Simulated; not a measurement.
Reaction (redistribution): `[SiH3]CC[SiH3]` + `O[Si](F)(F)[SiH3]` → `F[SiH2]CC[SiH3]` + `O[SiH](F)[SiH3]`

Gas-phase electronic energies from the program, PBE0-D4/def2-TZVP geometries. CBS: MP2 limit from def2 TZ/QZ plus the TZ coupled-cluster correction, frozen cores. This one scheme is used for every species. Functionals use def2-TZVPP. B3LYP here is the variant with VWN-RPA as its local correlation; programs differ in this. Each species was taken in one conformer, which may not be the lowest.

```csv
level,ΔE (eV)
r2SCAN-D4,0.35
ωB97M-V,0.33
B2PLYP,0.33
B3LYP,0.33
```

**Question.** What does CCSD(T)/CBS give? (Estimate.)

**Answer.** The calculation gave: +0.33 eV. The listed levels differ from it by 0.02, 0.00, 0.00, 0.00 eV.

Largest T1 diagnostic among the species: 0.013.

CCSD(T)/CBS has its own doubt, a few kJ/mol and more with outer-core shells, so smaller differences from it don't rank the levels.

Wall-clock times of runs on species here: CCSD(T)/def2-TZVPP single point (4 runs), 3.6 s to 2.9 min each. They ran on 2 to 4 threads of various AMD EPYC processors (where recorded), plus one NVIDIA H100 GPU for one of the runs. Some shared hosts and GPUs; development build.
